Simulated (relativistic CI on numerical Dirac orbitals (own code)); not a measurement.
One change at a time: Og LIX

Base calculation: Dirac-Coulomb-Breit CI, orbitals from a KLI potential per configuration, QED by a radiative potential, unscaled Slater integrals.

CI space (outside the closed core [Ar] 3d10 4s2): 4p6.4d10.4f14, 4p6.4d10.4f13.5s, 4p6.4d10.4f12.5s2, 4p6.4d10.4f13.5p, 4p6.4d10.4f12.5s.5p, 4p6.4d9.4f14.5s, 4p6.4d9.4f13.5s2, 4p6.4d10.4f13.5d, 4p6.4d10.4f12.5s.5d, 4p6.4d10.4f12.5p2, 4p6.4d9.4f13.5s.5p, 4p6.4d9.4f14.5p, 4p6.4d10.4f13.5f, 4p6.4d10.4f12.5p.5d, 4p6.4d8.4f14.5s2, 4p6.4d10.4f13.6s, 4p6.4d9.4f13.5s.5d, 4p6.4d10.4f13.5g, 4p6.4d9.4f13.5p2, 4p5.4d10.4f13.5s2, 4p6.4d9.4f14.5d, 4p6.4d10.4f12.5d2, 4p6.4d10.4f13.6p, 4p6.4d8.4f14.5s.5p, 4p5.4d10.4f14.5s, 4p6.4d9.4f13.5p.5d, 4p6.4d10.4f13.6d, 4p5.4d10.4f13.5s.5p, 4p6.4d9.4f14.5f, 4p6.4d8.4f14.5s.5d, 4p6.4d8.4f14.5p2, 4p6.4d10.4f13.6f, 4p5.4d9.4f14.5s2, 4p6.4d9.4f14.6s, 4p6.4d9.4f13.5d2, 4p6.4d10.4f13.7s. Levels of other configurations are missing.

Variants: (1) Breit term removed. Shifts of the energy above 4p6.4d10.4f14 1S_0, in eV, for the lowest level and the first level of each name with at least 55 % of one term (blank where a level changes its place among those of its configuration and J or its character, or is not in the variant):

```csv
Level,Base,Δ(1)
4p6.4d10.4f14 1S_0,0.000,0.000
4p6.4d10.4f13.5s 3F°_4,453.443,-2.705
4p6.4d10.4f13.5s 3F°_2,504.270,-1.611
4p6.4d10.4f13.5p 3D_3,580.312,-5.662
4p6.4d10.4f13.5p 3G_3,631.220,-4.297
4p6.4d10.4f12.5s2 3H_6,920.468,-5.946
4p6.4d10.4f12.5s2 3F_4,922.676,-6.430
4p6.4d10.4f12.5s2 3H_5,970.199,-4.861
4p6.4d10.4f12.5s2 3F_3,974.044,-5.328
4p6.4d10.4f12.5s2 3P_2,982.017,-5.424
4p6.4d10.4f12.5s2 1I_6,983.327,-4.374
4p6.4d10.4f12.5s2 3P_1,987.447,-5.945
4p6.4d10.4f13.5p 3G_5,988.959,-1.428
4p6.4d10.4f13.5p 3F_4,994.006,-1.523
```

At this charge energies of transitions that change n are usually good to better than 1 %, and those within a shell (Δn = 0) to a few per cent.

Ionisation energy from the two ground configurations alone: base 3695.42 eV; Breit term removed 3697.17 eV.

LS names give the leading component of a level, which can be under half, so a name can repeat, a term be missing and a line seem to break the LS rules.

Timing: of two timed runs behind this, the shorter took 6.9 s of wall time and the longer 11 s, on one thread (processor not recorded).
